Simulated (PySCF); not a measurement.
Predicted spectroscopic data

Level of theory: structure optimised with GFN2-xTB, σ from GIAO-PBE0/pcSseg-1, in PySCF (averaged over atoms made equivalent by symmetry, fast rotation or ring inversion, one computed conformer, no solvent model, non-relativistic).

Chemical shifts δ = σref − σ; 1H, 13C against TMS, all at this level. Where no couplings were computed, multiplicities follow the n + 1 count of equivalent neighbours, and m marks all less simple cases (inequivalent or close neighbours, rings, F or P nearby). Shifts are as computed. Against solution values, carbons near 30 ppm lie about +3 ppm off and those near 130 ppm about +5 ppm. Of 1211 compounds with measured shifts, 218 miss one by over three times the rms of a fit or turn the order of signals round; such compounds aren't used in these exercises. OH and NH positions are gas-phase values without hydrogen bonding to other molecules.

Compound 1 (C7H5NO). 1H NMR (500 MHz, computed): δ 7.88 (d, 2H), 7.02 (d, 2H), 4.72 (br s, 1H). 13C{1H} NMR (computed): δ 166.3 (C), 142.0 (CH), 124.3 (C), 119.7 (CH), 108.7 (C). Structure: para-Cyanophenol (N#Cc1ccc(O)cc1).

Compound 2 (C7H6N2). 1H NMR (500 MHz, computed): δ 8.38 (d, 1H), 7.98 (d, 1H), 7.94 (m, 1H), 7.60 (m, 1H), 7.39 (m, 1H), 7.05 (m, 1H). 13C{1H} NMR (computed): δ 149.4 (C), 141.9 (CH), 128.6 (CH), 127.6 (CH), 125.6 (CH), 117.8 (CH), 113.6 (CH). Structure: `c1ccn2ccnc2c1`.

Compound 3 (C7H5NO). 1H NMR (500 MHz, computed): δ 7.78 (m, 2H), 7.55 (t, 1H), 7.52 (d, 2H). 13C{1H} NMR (computed): δ 159.6 (C), 135.9 (CH), 131.3 (CH), 120.7 (CH), 112.3 (C). Structure: `C1(OC#N)=CC=CC=C1`.

Time and hardware: 3 timed runs behind this (PBE0/pcSseg-1 NMR shielding; inputs of 14 to 15 atoms) took 18 to 46 s of wall time each, on one thread (processor not recorded).
